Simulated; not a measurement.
Consider the formal exchange of groups at a B–Al bond: `N[BH][Al]([Cl])[Cl]` + `CBC` → `CB(C)BN` + `[Cl][AlH][Cl]`.

Isolated molecules relaxed with PBE0-D4/def2-TZVP; ΔE leaves out vibrations. CCSD(T)/CBS is the MP2 limit (def2-TZVPP, def2-QZVPP) plus CCSD(T) − MP2 in def2-TZVPP, frozen cores. This one scheme is used for every species. Functionals use def2-TZVPP. B3LYP here is the variant with VWN-RPA as its local correlation; programs differ in this. Each species was taken in one conformer, which may not be the lowest.

Question: Is it downhill or uphill in electronic energy at CCSD(T)/CBS, and by how much? (Best estimate.)

Answer: the program gave: Uphill: ΔE = +15.3 kJ/mol.

Question: What do these levels give: r2SCAN-D4, B3LYP-D4, PBE, CCSD/def2-TZVPP, MP2/def2-QZVPP, HF/CBS(def2)? (Estimate.)

Answer: The calculation gave: r2SCAN-D4 14.6, B3LYP-D4 16.1, PBE 18.9, CCSD/def2-TZVPP 15.3, MP2/def2-QZVPP 14.5, HF/CBS(def2) 12.0 kJ/mol.

Largest T1 diagnostic among the species: 0.012.

Wall-clock times of runs on species here (4 to 14 atoms): PBE0-D4/def2-TZVPP single point (4 runs), 0.9 to 4.8 s each; PBE0-D4/def2-TZVP vibrational analysis (3 runs), 11 s to 2.8 min each. They ran on 2 to 4 threads of Arm Neoverse V2 (where recorded). Some hosts were shared with other jobs. The program was a development build.
